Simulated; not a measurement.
This geometry of CH6B2S (10 atoms, charge 0, multiplicity 1) is a first-order saddle point.

Theory: RKS B3LYP/def2-SVP.

```xyz
10
Properties=species:S:1:pos:R:3
B -0.714 1.491 -0.009
C -0.540 -0.017 0.306
B 0.852 -0.409 -0.357
S 1.576 -2.045 -0.309
H -1.237 1.853 -1.037
H -0.255 2.334 0.727
H -0.462 -0.261 1.381
H -1.305 -0.676 -0.142
H 1.550 0.369 -0.962
H 0.619 -2.690 0.405
```

**Question.** Which two structures does it join? (They come from a converged band through this point; their orientation in space is the band's.)

**Answer.** No bond is made or broken. The dihedral H8–C2–B3–S4 goes from 17 to -139°. The two ends are copies of one structure, up to a mirror image or an exchange of like atoms.

Initial state:

```xyz
10
Properties=species:S:1:pos:R:3
B -0.786 1.302 -0.084
C -0.377 -0.029 0.617
B 1.020 -0.443 0.021
S 1.314 -1.811 -1.095
H -1.663 1.329 -0.915
H -0.202 2.329 0.168
H -0.161 0.203 1.679
H -1.131 -0.826 0.534
H 2.020 0.182 0.274
H 0.049 -2.289 -1.196
```

Final state:

```xyz
10
Properties=species:S:1:pos:R:3
B -0.788 1.294 -0.085
C -0.631 -0.209 0.296
B 0.547 -0.772 -0.583
S 2.185 -1.186 0.010
H -1.239 1.608 -1.161
H -0.430 2.171 0.666
H -0.479 -0.379 1.373
H -1.527 -0.749 -0.068
H 0.421 -0.940 -1.770
H 2.025 -0.890 1.324
```

**Question.** How far does it lie above each of them?

**Answer.** 9.7 kJ/mol above the first and 9.7 kJ/mol above the second. This is the barrier of this one path; another mechanism may lie lower.

Time of the run: 110 s on 1 thread of Arm Neoverse V2, with other jobs on the host, peak memory 0.17 GiB.
